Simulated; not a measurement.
Hg IV, 77 electrons, occupied as [Xe] 4f14 5d7 6p2 (not the ground configuration).

All-electron calculation, Dirac Kohn-Sham, LDA (Slater exchange, Perdew-Zunger correlation), spin-unpolarised, spherical densities, point nucleus; open shells fill j = l - 1/2 first. Program: a radial shooting solver on a logarithmic mesh with Libxc functionals.

Energy parts (eV):
| part | energy |
|---|---|
| total | -534639.90 |
| kinetic | 616953.82 |
| electron-nucleus | -1346002.53 |
| Hartree | 204235.26 |
| exchange-correlation | -9826.44 |

Orbitals (lengths in bohr, moments of r in powers of bohr; <r^-3> diverges for s and p1/2; r(90%) holds 90 % of the orbital's charge):
orbital  occ.  eigenvalue (eV)      <r>  <r^-3>  r(90%)      <r^2>  small-component weight
1s1/2       2        -83027.55  0.01659       -  0.0304  0.0003811                9.25e-02
2s1/2       2        -14742.10  0.06927       -   0.109   0.005743                2.12e-02
2p1/2       2        -14148.20  0.05694       -  0.0951   0.004056                2.13e-02
2p3/2       4        -12202.22  0.06561   21420   0.107   0.005242                1.89e-02
3s1/2       2        -3532.310   0.1802       -   0.265    0.03729                7.11e-03
3p1/2       2        -3264.694   0.1705       -   0.257    0.03395                7.06e-03
3p3/2       4        -2833.722   0.1864    5004   0.279    0.04035                6.35e-03
3d3/2       4        -2389.957   0.1622   876.1   0.252    0.03087                6.24e-03
3d5/2       6        -2297.554   0.1670   722.9   0.259    0.03261                6.05e-03
4s1/2       2        -811.3063   0.3993       -   0.573     0.1802                2.43e-03
4p1/2       2        -696.6715   0.4012       -   0.583     0.1834                2.33e-03
4p3/2       4        -592.3316   0.4356    1214   0.632     0.2158                2.06e-03
4d3/2       4        -404.8125   0.4426   191.5   0.661     0.2265                1.86e-03
4d5/2       6        -385.3584   0.4538   154.3   0.677     0.2379                1.79e-03
4f5/2       6        -143.6898   0.4785   32.78   0.765     0.2760                1.42e-03
4f7/2       8        -139.4843   0.4851   31.11   0.776     0.2837                1.39e-03
5s1/2       2        -162.6742   0.8952       -    1.28     0.8980                6.37e-04
5p1/2       2        -124.3166   0.9589       -    1.38      1.036                5.55e-04
5p3/2       4        -105.2451    1.048   219.4    1.51      1.239                4.73e-04
5d3/2       4         -52.0409    1.308   23.11    1.96      1.966                3.04e-04
5d5/2       3         -49.7446    1.347   18.28    2.02      2.086                2.87e-04
6p1/2       2         -29.7411    2.430       -    3.48      6.597                9.81e-05
6p3/2       0         -26.9797    2.630   32.33    3.75      7.713                8.56e-05

The highest occupied level is 6p1/2 at -29.741 eV. The density falls to 0.001 e/bohr^3 at r = 3.88 bohr.

Time and hardware: the calculation behind this took 0.24 s (wall time) on one thread (processor not recorded).
